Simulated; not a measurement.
Reactions of CH₆AlFGe, SMILES `F[CH2][AlH][GeH3]`.

Computed with an electronic-structure code on PBE0-D4/def2-TZVP structures; ΔE is electronic, products minus reactants. CBS: MP2 limit from def2 TZ/QZ plus the TZ coupled-cluster correction, frozen cores. This one scheme is used for every species. For Ga, Ge, Se outer-core shells are correlated without core-valence functions, which leaves a few kJ/mol of doubt a bond. Scalar relativity is left out up to krypton. One conformer a species, not always the lowest.

(1) Order these by ΔE at CCSD(T)/CBS, lowest first. (Best estimate.)
A. `F[CH2][AlH][GeH3]` + `O[BH][GaH2]` → `F[CH2][AlH2]` + `O[BH][GaH][GeH3]`
B. `F[CH2][AlH][GeH3]` + `BC[SiH2]F` → `B[CH2][AlH][GeH3]` + `FC[SiH2]F`
C. `F[CH2][AlH][GeH3]` + `O=C[SeH]` → `O=C[Se][GeH3]` + `F[CH2][AlH2]`
D. `F[CH2][AlH][GeH3]` + CH₃OH → `C[O][AlH][GeH3]` + `CF`
E. `F[CH2][AlH][GeH3]` + H₂ → `F[CH2][AlH2]` + GeH₄
F. `F[CH2][AlH][GeH3]` + `CN[SiH3]` → `C[N]([SiH3])[GeH3]` + `F[CH2][AlH2]`
G. `F[CH2][AlH][GeH3]` + H₂O → `[OH][AlH][CH2]F` + GeH₄
H. `F[CH2][AlH][GeH3]` → `[CH3][Al]([F])[GeH3]`

Largest T1 diagnostic: 0.015, for `O=C[SeH]`.

## Answers

(1) H (-3.30 eV), D (-1.70 eV), G (-1.15 eV), C (-0.36 eV), B (-0.22 eV), A (-0.12 eV), E (+0.15 eV), F (+0.24 eV).

Wall times of runs on species here (2 to 13 atoms): PBE0-D4/def2-TZVP relaxation (19 runs), 0.15 s to 3 min each; PBE0-D4/def2-TZVP vibrational analysis (15 runs), 0.15 s to 9.5 min each. They ran on 2 to 4 threads of various AMD EPYC, Arm Neoverse and Intel Xeon processors (where recorded). Some hosts were shared, so the times are rough. The program was a development build.
